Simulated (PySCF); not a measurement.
C6H12BP.
Atom-mapped SMILES: `[CH3:1][B:2]([CH3:3])[P:4]1[CH:5]=[CH:6][CH2:7][CH2:8]1`

NICS = −σ at a ghost point: NICS(0) at the centroid of the ring atoms, NICS(1) 1 Å to either side along the normal of their mean plane, zz for the tensor component along that normal. Level: GIAO B97-2/pcSseg-1 (PySCF, non-relativistic, gas phase) on the PBE0-D3(BJ)/def2-SVP geometry, one conformer.

Ring bond lengths (Å): P4–C5 1.826, C5–C6 1.339, C6–C7 1.506, C7–C8 1.533, C8–P4 1.870.

Give the NICS values of each ring in ppm.

```json
{"ring": "P4–C5–C6–C7–C8", "type": "5-membered ring with P; formal bonds 1 double, 4 single", "NICS(0)": "-4.1", "NICS(1), two faces": "-3.8 / -3.2", "NICS(1)zz, two faces": "-4.0 / -1.1", "rms pucker (Å)": "0.11", "centre to ring atoms, mean (Å)": "1.36"}
```

What can be read from them?

- P4–C5–C6–C7–C8: mean NICS(1)zz -2.5 ppm, near zero. C7, C8 have four or more neighbours, so the value isn't read as a sign of a π ring current.

What is the mean of the two in-plane components of NICS at the second NICS(1) probe listed for ring P4–C5–C6–C7–C8, 1 Å off the ring?

The isotropic value is a third of the trace: (3 × -3.2 − (-1.1))/2 = -4.3 ppm.

List the ring angles.

- P4–C5–C6–C7–C8: P4 90.6°, C5 112.8°, C6 116.5°, C7 108.1°, C8 106.9°; sum 534.9° against 540° for a flat convex ring.

What are the shieldings of the ring atoms and their hydrogens in the same run (means over atoms taken as equivalent)?

```tsv
atoms	environment	σ isotropic (ppm)
P4	three-coordinate phosphorus	335.5
C5	alkene CH carbon	52.6
C6	alkene CH carbon	45.2
C7	allylic carbon	145.9
C8	sp3 carbon bound to phosphorus	161.8
H on C5	vinylic hydrogen	25.05
H on C6	vinylic hydrogen	25.40
H on C7 (×2)	methylene hydrogen	29.03
H on C8 (×2)	methylene hydrogen	29.30
```

How do the values depend on the level or the medium?

```
                                 level  NICS(0), P4–C5–C6–C7–C8  mean NICS(1)zz, P4–C5–C6–C7–C8
                   B97-2/pcSseg-1, gas                     -4.1                            -2.5
                    PBE0/pcSseg-1, gas                     -4.1                            -2.6
PBE0/pcSseg-1, IEF-PCM dichloromethane                     -4.1                            -2.7
PBE0/pcSseg-1, IEF-PCM tetrahydrofuran                     -4.1                            -2.7
```

The geometry is the same throughout; the continuum's cavity takes Bondi-type radii × 1.2.

Hardware: Arm Neoverse V2, one thread, shared host with 192 logical CPUs at a one-minute load of 94. Cost: 31 s, 0.94 GiB resident at most. This is the whole shielding run at B97-2/pcSseg-1, SCF included.
